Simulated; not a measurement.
All-electron atom: Rf II in [Rn] 5f14 6d1 7s2 (the NIST ground configuration). Method: Dirac Kohn-Sham, PBE, spin-unpolarised, spherical densities, point nucleus; open shells fill j = l - 1/2 first; computed with a radial shooting solver on a logarithmic mesh with Libxc functionals.

Radial electron density D(r) = 4 pi r^2 rho(r):

```
   r/bohr * D(r) (the largest magnitude, 207, reaches the edge; | marks zero)
 0.002728 |                                *
 0.003727 |                                       *
 0.005132 |                                            *
 0.007011 |                                              *
 0.009578 |                                           *
  0.01319 |                                       *
  0.01802 |                                        *
  0.02462 |                                                *
   0.0339 |                                                      *
  0.04632 |                                                 *
  0.06327 |                                            *
  0.08644 |                                                    *
    0.119 |                                                  *
   0.1626 |                                    *
   0.2222 |                                        *
    0.306 |                                *
    0.418 |                *
   0.5711 |               *
   0.7864 |          *
    1.074 |     *
    1.468 |  *
    2.005 |*
    2.761 *
    3.772 *
    5.154 *
    7.097 *
    9.696 *
```

D(r) has 5 maxima, at r = 0.00674, 0.0347, 0.0990, 0.239, 0.540 bohr, and minima at 0.0150, 0.0613, 0.173, 0.491 bohr, inside which lie 2.15, 10.70, 30.41, 64.08 electrons.

The calculation behind this took 0.22 s of wall time on one thread (processor not recorded).
